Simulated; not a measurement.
```yaml
crystal:
  periodic: [true, true, true]
  atoms:
    - {symbol: C, position_ang: [-0.624327, 1.576338, -0.404620]}
    - {symbol: Si, position_ang: [-0.130556, -0.004634, 0.471484]}
    - {symbol: N, position_ang: [1.544228, 0.103716, 0.895958]}
    - {symbol: Ga, position_ang: [-0.421088, -1.999646, -0.856873]}
    - {symbol: H, position_ang: [-1.684156, 1.552765, -0.670181]}
    - {symbol: H, position_ang: [-0.463537, 2.442061, 0.244616]}
    - {symbol: H, position_ang: [-0.041838, 1.724250, -1.316284]}
    - {symbol: H, position_ang: [-1.053552, -0.127571, 1.654107]}
    - {symbol: H, position_ang: [2.050873, -0.738821, 1.115252]}
    - {symbol: H, position_ang: [1.867991, 0.867656, 1.469879]}
    - {symbol: H, position_ang: [-1.637312, -2.188932, -1.843051]}
    - {symbol: H, position_ang: [0.593264, -3.207182, -0.760267]}
basis:
  gaussian: {orbitals: x2c-TZVPPall}
hamiltonian: {xc: {name: wB97X-V}}
```

```sh
$ dft run in.yaml --threads 4 --pin off --events-out ev --progress --plain --max-ram 10444MiB
```

Shortened log:

```
Error: YAML parse error: error: line 2 column 3: crystal: missing field `lattice` (a structure is typed as `lattice` and `atoms`, a molecule's as `atoms` in Å alone, or read from a run's directory, `checkpoint`)
 --> <input>:2:3
1 | crystal:
2 |   periodic: [true, true, true]
3 |   atoms:
4 |     - {symbol: C, position_ang: [-0.624327, 1.576338, -0.404620]}
```

(1) Something in this input is off. What?

Answers

(1) The molecule is marked periodic without a cell. The input was rejected before any iteration.
